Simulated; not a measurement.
Problem. The mean radii <r> (bohr) of the occupied orbitals of an atom or ion are listed with their occupations. Method: scalar-relativistic Kohn-Sham, AM05, spin-unpolarised, spherical densities, point nucleus; computed with a radial shooting solver on a logarithmic mesh with Libxc functionals.

| orbital | occ. | <r> |
|---|---|---|
| 1s | 2 | 0.009182 |
| 2s | 2 | 0.03872 |
| 2p | 6 | 0.04014 |
| 3s | 2 | 0.1018 |
| 3p | 6 | 0.1132 |
| 3d | 10 | 0.1048 |
| 4s | 2 | 0.2172 |
| 4p | 6 | 0.2480 |
| 4d | 10 | 0.2564 |
| 4f | 14 | 0.2426 |
| 5s | 2 | 0.4265 |
| 5p | 6 | 0.5006 |
| 5d | 10 | 0.5626 |
| 6s | 2 | 0.8555 |
| 5f | 14 | 0.6562 |
| 6p | 6 | 1.077 |
| 6d | 10 | 1.470 |
| 7s | 2 | 2.033 |
| 7p | 3 | 3.277 |

Name the element and its charge.

Solution. Z = 115, moscovium, charge 0: Mc in [Rn] 5f14 6d10 7s2 7p3. The 1s radius gives Z: for a bare nucleus <r> = (2 gamma + 1)/(2Z) with gamma = sqrt(1 - (Z/c)^2), 0.009077 bohr for Z = 115, and screening makes it slightly larger (0.009182 here). The occupations add up to 115, and the charge is Z minus that.

Run time: the calculation behind this took 0.26 s on one thread (processor not recorded).
